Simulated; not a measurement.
Problem. These are the eigenvalues of the occupied orbitals of an atom or ion with whole-number occupations (hartree). Calculated with a radial shooting solver on a logarithmic mesh with Libxc functionals: Dirac Kohn-Sham, LDA (Slater exchange, Perdew-Wang correlation), spin-unpolarised, spherical densities, finite nucleus; Fermi nuclear charge, rms radius of each element as measured or else 0.836 A^(1/3) + 0.57 fm.

1s1/2: -6690.673
2s1/2: -1347.035
2p1/2: -1312.228
2p3/2: -953.0525
3s1/2: -358.7243
3p1/2: -341.5649
3p3/2: -255.1206
3d3/2: -227.8915
3d5/2: -212.7601
4s1/2: -101.0711
4p1/2: -92.69462
4p3/2: -68.25155
4d3/2: -55.09980
4d5/2: -51.07243
4f5/2: -33.77515
4f7/2: -32.59933
5s1/2: -25.51650
5p1/2: -21.80411
5p3/2: -14.88567
5d3/2: -9.45515
5d5/2: -8.46585
6s1/2: -4.31712
6p1/2: -3.02475
5f5/2: -2.13379
5f7/2: -1.93644
6p3/2: -1.67566
7s1/2: -0.30464
6d3/2: -0.27776
6d5/2: -0.18842

Which element is it, and in what charge state? The configuration may be excited. Open shells, if any, are shared by 2j + 1.

Solution. Z = 110, darmstadtium, charge 0: Ds in [Rn] 5f14 6d9 7s1. The list shows which subshells hold electrons but not how many an open one holds; the 1s level, -6690.7 hartree, gives Z - s = 115.7 by -(Z - s)^2/2, which with screening and relativity narrows Z to a few neighbours, and the depths of the outer levels then fix element, charge and occupations together.

Run time: the run behind this took 0.16 s on one thread (processor not recorded).
